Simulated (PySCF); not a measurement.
This PySCF input asks for the NMR shieldings of `CC(C)S[C@@H]1C[Si@H]1CF`, C6H13FSSi; the geometry comes from GFN2-xTB.

```python
import basis_set_exchange as bse
import numpy as np
from pyscf import gto, dft
from pyscf.prop import nmr

atoms = """
C    -2.994828   -1.109668    0.924821
C    -1.946447   -0.281537    0.200934
C    -2.419813    1.139290   -0.049991
S    -0.413027   -0.291048    1.235243
C     0.801045    0.308392    0.059422
C     1.126790   -0.606148   -1.135523
Si    2.532641   -0.452946    0.107939
C     3.989578    0.712004   -0.302492
F     5.077771   -0.034872   -0.707397
H    -3.244179   -0.647509    1.877577
H    -2.623284   -2.113414    1.116983
H    -3.898278   -1.178990    0.321657
H    -1.668574   -0.762617   -0.740728
H    -3.337198    1.126654   -0.636414
H    -1.671933    1.708649   -0.597560
H    -2.615890    1.640906    0.895201
H     0.646726    1.357656   -0.163120
H     1.152604   -0.120230   -2.102903
H     0.566522   -1.530385   -1.173650
H     2.836644   -1.535622    1.021412
H     4.324428    1.286018    0.564853
H     3.768290    1.404803   -1.117897
"""
names = dict.fromkeys(["C", "S", "Si", "F", "H"], "pcSseg-1")
basis = {el: gto.basis.parse(bse.get_basis(n, elements=[el], fmt="nwchem")) for el, n in names.items()}
mol = gto.M(atom=atoms, basis=basis, charge=0, verbose=0)
mf = dft.RKS(mol, xc="PBE0")
mf.grids.level = 2
mf.grids.alignment = dft.numint.BLKSIZE   # the property module wants whole blocks of grid points
mf.conv_tol = 1e-9
mf.kernel()

calc = nmr.RKS(mf)   # GIAO
C = mf.mo_coeff
Co = C[:, mf.mo_occ > 0]
resp = mf.gen_response(singlet=True, hermi=2)
def vind(x):   # induced exchange potential for any number of trial vectors
    d = np.einsum("pi,xij,qj->xpq", C, 2 * x.reshape(-1, C.shape[1], Co.shape[1]), Co, optimize=True)
    return np.einsum("xpq,pi,qj->xij", resp(d - d.transpose(0, 2, 1)), C, Co, optimize=True).ravel()
mo1, _ = nmr.rhf.solve_mo1(calc, with_cphf=vind)
sigma = calc.kernel(mo1)
for i, s in enumerate(sigma):   # ppm
    print("%2d %-2s %9.2f" % (i, mol.atom_pure_symbol(i), np.trace(s) / 3))
```

Question: What does it print?

Answer: 
```
 0 C     163.28
 1 C     144.47
 2 C     163.07
 3 S     417.67
 4 C     171.31
 5 C     176.06
 6 Si    461.98
 7 C     107.77
 8 F     471.17
 9 H      30.67
10 H      30.40
11 H      30.39
12 H      28.85
13 H      30.47
14 H      29.90
15 H      30.68
16 H      29.34
17 H      30.40
18 H      31.01
19 H      28.27
20 H      26.41
21 H      27.07
```

These numbers come from an equivalent density-fitted implementation of the same equations, which agrees with the script to about 0.01 ppm for H and up to a few tenths of a ppm for heavy atoms, so last digits may differ.

Question: Turn these shieldings into chemical shifts. Referencing at the same level of theory: ¹³C (186.93 ppm), ²⁹Si (349.16 ppm), ¹H (31.72 ppm) against TMS; ³³S (503.73 ppm) against CS2; ¹⁹F (170.95 ppm) against CFCl3.

Answer: Averaging equivalent atoms: C 7: 79.2; C 1: 42.5; C 2: 23.9; C 0: 23.6; C 4: 15.6; C 5: 10.9; S 3: 86; Si 6: -112.8; F 8: -300.2; H 20: 5.30; H 21: 4.65; H 19: 3.45; H 12: 2.87; H 16: 2.38; H 13/14/15: 1.37; H 17: 1.32; H 9/10/11: 1.23; H 18: 0.70 ppm. Unscaled 19F shifts against computed CFCl3 carry errors that often reach 10 to 50 ppm.

Size and cost of the density-fitted run: 232 basis functions, 98 s wall time on 1 thread of an Arm Neoverse N1, shared host; peak memory 1.1 GiB.
